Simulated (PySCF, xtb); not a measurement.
C₄H₅NSi, SMILES N#CC1=CC[SiH2]1.

GFN2-xTB run with xtb at its own geometry gives an orbital gap of 3.50 eV and a dipole moment of 5.07 D.

Geometry: ωB97X-D3(BJ)/def2-SVP. The structure was generated by enumeration, and PubChem lists no compound with its InChIKey, so it may never have been made.

Task: What does PBE/def2-TZVP (PySCF) give? (Estimate from the structure and the level; the computed values follow.)

Result: gap 4.42 eV (levels -7.02 and -2.60 eV), dipole 4.67 D.
